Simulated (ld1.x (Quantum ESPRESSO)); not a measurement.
## argon (Ar): excitation energies, all-electron against TM

argon (Ar), norm-conserving Troullier–Martins (Kleinman–Bylander form), made with ld1.x (Quantum ESPRESSO) 7.5 (PBE, scalar-relativistic). Core [Ne], reference 3s2 3p6. Waves: 3s (bound): rc 1.10 bohr; 3p (bound): rc 0.90 bohr. Local part: the p channel. Core correction: Bessel-smoothed model core inside 0.90 bohr.

Energies are relative to the spin-unpolarised reference configuration 3s2 3p6; without spin polarisation the order of configurations can differ from experiment.

```
valence configuration  charge  ΔE all-electron (eV)  error AE − PS (meV)
              3s2 3p5      +1                16.058                 +6.7
              3s2 3p4      +2                44.717                  +40
              3s2 3p3      +3                87.301                 +120
            3s2 3p5.5    +0.5                 6.547                 +1.2
              3s2 3p2      +4               144.936                 +264
              3s1 3p6      +1                30.673                  +12
```

The run behind this took 0.91 s of wall time on one thread (processor not recorded).
